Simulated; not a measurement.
Reactions of `C[O][GeH]([F])[SH]`.

Computed with an electronic-structure code on PBE0-D4/def2-TZVP structures; ΔE is electronic, products minus reactants. CBS: MP2 limit from def2 TZ/QZ plus the TZ coupled-cluster correction, frozen cores. This one scheme is used for every species, atoms too. Functionals use def2-TZVPP. Open shells (•) are unrestricted, without spin–orbit coupling. Spin–orbit coupling would lower the free atoms: a little for C, F, O, S; clearly for Ge. Bonds to Ge, Se are less sure, by a few kJ/mol each and by 10 to 20 or more in all where they break to atoms, as the def2 sets lack core-valence functions. Scalar relativity is left out up to krypton. One conformer a species, not always the lowest.

```json
{"reaction": "`C[O][GeH]([F])[SH]` + H–F → `C[O][GeH]([F])[F]` + H₂S", "PBE-D4 (kcal/mol)": "-3.1", "r2SCAN-D4 (kcal/mol)": "-5.7", "CCSD/CBS(def2) (kcal/mol)": "-5.3", "PBE0-D4 (kcal/mol)": "-3.3"}
{"reaction": "`C[O][GeH]([F])[SH]` + `P[SeH]` → `C[Se]P` + `[OH][GeH]([F])[SH]`", "PBE-D4 (kcal/mol)": "-12.6", "r2SCAN-D4 (kcal/mol)": "-12.5", "CCSD/CBS(def2) (kcal/mol)": "-12.8", "PBE0-D4 (kcal/mol)": "-12.7"}
{"reaction": "`C[O][GeH]([F])[SH]` + HCl → `[F][GeH]([SH])[Cl]` + CH₃OH", "PBE-D4 (kcal/mol)": "-8.3", "r2SCAN-D4 (kcal/mol)": "-7.7", "CCSD/CBS(def2) (kcal/mol)": "-7.1", "PBE0-D4 (kcal/mol)": "-8.8"}
{"reaction": "`C[O][GeH]([F])[SH]` → `C[O][Ge][F]` + H₂S", "PBE-D4 (kcal/mol)": "16.4", "r2SCAN-D4 (kcal/mol)": "21.4", "CCSD/CBS(def2) (kcal/mol)": "18.7", "PBE0-D4 (kcal/mol)": "21.3"}
{"reaction": "`C[O][GeH]([F])[SH]` + CH₃OH → `C[O][GeH]([SH])[O]C` + H–F", "PBE-D4 (kcal/mol)": "7.4", "r2SCAN-D4 (kcal/mol)": "8.0", "CCSD/CBS(def2) (kcal/mol)": "6.2", "PBE0-D4 (kcal/mol)": "7.1"}
{"reaction": "`C[O][GeH]([F])[SH]` → C• + F• + Ge• + 5 H• + O• + S•", "PBE-D4 (kcal/mol)": "840.9", "r2SCAN-D4 (kcal/mol)": "830.5", "CCSD/CBS(def2) (kcal/mol)": "816.5", "PBE0-D4 (kcal/mol)": "822.0"}
{"reaction": "`C[O][GeH]([F])[SH]` → `[F][GeH2][SH]` + `C=O`", "PBE-D4 (kcal/mol)": "35.1", "r2SCAN-D4 (kcal/mol)": "37.6", "CCSD/CBS(def2) (kcal/mol)": "36.1", "PBE0-D4 (kcal/mol)": "37.7"}
{"reaction": "`C[O][GeH]([F])[SH]` → CH₃OH + `[F][Ge][SH]`", "PBE-D4 (kcal/mol)": "16.1", "r2SCAN-D4 (kcal/mol)": "22.2", "CCSD/CBS(def2) (kcal/mol)": "20.4", "PBE0-D4 (kcal/mol)": "20.6"}
{"reaction": "`C[O][GeH]([F])[SH]` + CH₃NH₂ → `C[NH][GeH]([F])[O]C` + H₂S", "PBE-D4 (kcal/mol)": "9.1", "r2SCAN-D4 (kcal/mol)": "8.1", "CCSD/CBS(def2) (kcal/mol)": "5.8", "PBE0-D4 (kcal/mol)": "8.4"}
{"reaction": "`C[O][GeH]([F])[SH]` + HCl → `C[O][GeH]([F])[Cl]` + H₂S", "PBE-D4 (kcal/mol)": "-3.8", "r2SCAN-D4 (kcal/mol)": "-5.1", "CCSD/CBS(def2) (kcal/mol)": "-5.2", "PBE0-D4 (kcal/mol)": "-4.5"}
```

Question: Give the CCSD(T)/CBS values in the same order. (Best estimate.)

Answer: Computed: -4.4, -13.1, -6.8, 19.1, 5.5, 830.7, 36.4, 20.7, 6.2, -4.8 kcal/mol.

Largest T1 diagnostic: 0.015, for `C=O`.

Wall times of runs on species here (2 to 14 atoms): PBE-D4/def2-TZVPP single point (18 runs), 0.2 to 6.5 s each on 2 to 4 threads, plus one NVIDIA H100 GPU for 2 of the runs; PBE0-D4/def2-TZVPP single point (18 runs), 0.15 to 7 s each on 2 to 4 threads, plus one NVIDIA H100 GPU for 2 of the runs; r2SCAN-D4/def2-TZVPP single point (18 runs), 0.45 to 8 s each on 2 to 4 threads, plus one NVIDIA H100 GPU for 2 of the runs; CCSD(T)/def2-TZVPP single point (18 runs), 0.25 s to 5.6 min each on 2 to 4 threads, plus one NVIDIA H100 GPU for 3 of the runs; PBE0-D4/def2-TZVP relaxation (17 runs), 0.6 s to 1.8 min each on 2 to 4 threads, plus one NVIDIA H100 GPU for 3 of the runs; PBE0-D4/def2-TZVP vibrational analysis (15 runs), 1.2 s to 3.4 min each on 2 to 4 threads. They ran on various AMD EPYC, Arm Neoverse and Intel Xeon processors (where recorded). Some hosts and some GPUs were shared with other jobs. The program was a development build.
